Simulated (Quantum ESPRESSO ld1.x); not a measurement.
Results of a calculation; reference values are marked as such.
Th9+, 81 electrons, occupied as [Hg] 6p1. Code: ld1.x of Quantum ESPRESSO 7.5. Model: Dirac Kohn-Sham, PW91, spin-unpolarised, spherical densities, point nucleus; open shells fill j = l - 1/2 first.

Spin-orbit splittings of the eigenvalues, e(l+1/2) - e(l-1/2), with zeta = 2 splitting/(2l+1) and mean radii in bohr:

shell  occ.  splitting (eV)  zeta (eV)  <r> j=l-1/2  <r> j=l+1/2
2p        6            3436       2291      0.04745      0.05741
3p        6           787.0      524.7       0.1430       0.1610
3d       10           161.4      64.56       0.1390       0.1443
4p        6           203.0      135.3       0.3302       0.3662
4d       10           37.53      15.01       0.3641       0.3750
4f       14           9.579      2.737       0.3672       0.3726
5p        6           47.01      31.34       0.7258       0.8027
5d       10           7.087      2.835       0.8985       0.9240
5f        0           1.007     0.2878        1.238        1.253
6p        1           11.21      7.474        1.533        1.669
6d        0           1.684     0.6734        1.956        1.995
7p        0           4.544      3.030        2.687        2.849

Cost: the run behind this took 1.1 s (wall time) on one thread (processor not recorded).
